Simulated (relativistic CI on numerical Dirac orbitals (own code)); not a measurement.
## Sensitivity of the levels of Mc LXXIV to α and to the nuclear radius

Calculated at this level of theory: Dirac-Coulomb-Breit CI, separate exchange-only KLI orbitals for each configuration, derivatives by finite differences, unscaled Slater integrals, QED left out (own radial code, finite nucleus).

Configurations in the expansion (outside the closed core [Ar] 3d10): 4s²4p⁶4d⁶, 4s²4p⁶4d⁵4f, 4s²4p⁴4d⁸, 4s4p⁶4d⁷, 4s²4p⁶4d⁵5s, 4p⁶4d⁸, 4s²4p⁶4d⁴5s², 4s4p⁶4d⁶5s. Levels of other configurations are missing.

With x = (α/α₀)² − 1 an excitation energy changes as ω = ω₀ + qx; K = 2q/ω₀ is the relative enhancement. Terms are leading LS components, so labels can repeat. The field-shift factor is F = δν/δ⟨r²⟩ for the transition from the lowest level.

Lowest level 4s²4p⁶4d⁶ ³F4.

```csv
Level,ω₀ (cm⁻¹),q (cm⁻¹),K,F (GHz/fm²)
4s²4p⁶4d⁶ ³P2,47036,6649,0.283,-7.53
4s²4p⁶4d⁶ ³P0,168162,18210,0.217,12.8
4s²4p⁶4d⁶ ⁵D3,1383540,1.508e+06,2.18,542
4s²4p⁶4d⁶ ⁵D4,1385654,1.501e+06,2.17,545
4s²4p⁶4d⁶ ⁵D1,1411617,1.51e+06,2.14,545
4s²4p⁶4d⁶ ³G5,1437312,1.496e+06,2.08,548
4s²4p⁶4d⁶ ³H6,1440600,1.491e+06,2.07,553
4s²4p⁶4d⁶ ³F2,1476340,1.506e+06,2.04,536
4s²4p⁶4d⁶ ³D3,1488561,1.504e+06,2.02,548
4s²4p⁶4d⁶ ³P0,1533536,1.505e+06,1.96,548
4s²4p⁶4d⁶ ³P1,1573990,1.514e+06,1.92,550
4s²4p⁶4d⁶ ¹G4,1576201,1.506e+06,1.91,557
4s²4p⁶4d⁶ ³F3,1581449,1.507e+06,1.91,553
4s²4p⁶4d⁶ ¹D2,1585219,1.515e+06,1.91,553
4s²4p⁶4d⁶ ⁵D2,2796406,3.015e+06,2.16,1080
4s²4p⁶4d⁶ ⁵D0,2808270,3.013e+06,2.15,1090
4s²4p⁶4d⁶ ³H4,2832028,3.006e+06,2.12,1090
4s²4p⁶4d⁶ ⁵D3,2845494,3.008e+06,2.11,1090
4s²4p⁶4d⁶ ³H5,2862260,3.002e+06,2.1,1100
4s²4p⁶4d⁶ ¹I6,2884394,2.995e+06,2.08,1100
4s²4p⁶4d⁶ ³D1,2902151,3.009e+06,2.07,1090
4s²4p⁶4d⁶ ³F3,2902445,3.01e+06,2.07,1090
4s²4p⁶4d⁶ ¹G4,2922505,3.002e+06,2.05,1100
```

At this charge energies of transitions that change n are usually good to better than 1 %, and those within a shell (Δn = 0) to a few per cent.
